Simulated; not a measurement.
```yaml
crystal:
  periodic: [false, false, false]
  atoms:
    - {symbol: C, position_ang: [0.428215, -1.213558, 2.025553]}
    - {symbol: C, position_ang: [0.491693, -0.319005, 1.046193]}
    - {symbol: F, position_ang: [1.420895, 0.669856, 1.151947]}
    - {symbol: Ga, position_ang: [-0.651494, -0.283243, -0.569689]}
    - {symbol: Al, position_ang: [-0.333202, 1.538996, -2.272010]}
    - {symbol: H, position_ang: [1.086868, -1.172837, 2.888143]}
    - {symbol: H, position_ang: [-0.300727, -2.011154, 1.968156]}
    - {symbol: H, position_ang: [-1.682129, -1.477266, -0.581518]}
    - {symbol: H, position_ang: [-1.136492, 2.908843, -2.167864]}
    - {symbol: H, position_ang: [0.676353, 1.359339, -3.488912]}
basis:
  gaussian: {orbitals: aug-cc-pVTZ, fitting: {mean_field: def2-universal-jkfit}, point_charges: [{charge: 0.50, position_ang: [5.941, -0.435, -0.501]}]}
hamiltonian: {xc: {name: B3LYP-D3}}
```

```sh
$ dft run in.yaml --threads 4 --pin off --events-out ev --progress --plain --max-ram 10444MiB
```

Output, abridged:

```
Error: YAML parse error: error: line 16 column 19: hamiltonian.xc: no functional is named "B3LYP-D3"; the names, which are not case-sensitive, are SVWN5, SPW92, PBE, PBE0, PBEsol, revPBE, revPBE0, RPBE, rPW86-PBE, HSE06, wPBEh, LC-wPBE, HISS, HF, BLYP, B3LYP, B3LYP5, BHLYP, CAM-B3LYP, r2SCAN, r2SCANh, r2SCAN0, r2SCAN50, B97, wB97, wB97X, wB97X-V, B97M-V, wB97M-V, B2PLYP, B2GP-PLYP, PBE0-DH, PBE-QIDH
14 | basis:
15 |   gaussian: {orbitals: aug-cc-pVTZ, fitting: {mean_field: def2-universal-jkfit}, po…
16 | hamiltonian: {xc: {name: B3LYP-D3}}
```

Task: Something in this input is off. What?

Result: The method's name isn't one that the program takes here. The program refused the input.

HSE06 is defined as in plane-wave codes.
